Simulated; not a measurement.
Values are calculated unless marked as measured or tabulated.
Species: the cadmium ion Cd7+. Configuration: [Kr] 4d5 (the NIST ground configuration).

Code: a radial shooting solver on a logarithmic mesh with Libxc functionals. Model: scalar-relativistic Kohn-Sham, PBE, spin-polarised, spherical densities, point nucleus; open shells are filled with parallel spins first (spin-orbit coupling, left out, can overturn this in heavy ions).

Energy parts (eV):
| part | energy |
|---|---|
| total | -151856.572 |
| kinetic | 158045.295 |
| electron-nucleus | -362239.993 |
| Hartree | 56430.359 |
| exchange-correlation | -4092.233 |

Orbitals (lengths in bohr, moments of r in powers of bohr):
orbital  occ.  eigenvalue (eV)      <r>
1s down     1        -26648.00  0.03040
1s up       1        -26648.00  0.03040
2s up       1        -4061.852   0.1317
2s down     1        -4060.424   0.1316
2p up       3        -3657.135   0.1149
2p down     3        -3656.049   0.1148
3s up       1        -855.3129   0.3580
3s down     1        -854.6167   0.3579
3p up       3        -722.6695   0.3567
3p down     3        -721.8668   0.3565
3d up       5        -515.5620   0.3340
3d down     5        -514.2949   0.3338
4s up       1        -222.6437   0.8535
4s down     1        -217.1058   0.8516
4p up       3        -182.0192   0.9120
4p down     3        -176.3727   0.9114
4d up       5        -121.2703    1.045
4d down     0        -115.7273    1.052
5s up       0         -85.7174    1.827
5s down     0         -82.7705    1.847
5p up       0         -73.1478    1.999
5p down     0         -70.4805    2.023

The highest occupied level is 4d up at -121.27 eV. For comparison, the ionisation energy in NIST's Atomic Spectra Database is 130 eV (theoretical). In exact Kohn-Sham theory the highest level is minus the ionisation energy, but local and semilocal functionals leave it too shallow, through self-interaction and a potential that decays too fast; potentials with the right tail come closer. Spin moment in Bohr magnetons: 5. Summed over all electrons, <r^2> = 16.23 bohr^2, which gives a Langevin (diamagnetic) susceptibility term of -12.9 x 10^-6 cm^3/mol. The density falls to 0.001 e/bohr^3 at r = 2.46 bohr.

Run time: the calculation behind this took 0.31 s (wall time) on one thread (processor not recorded).
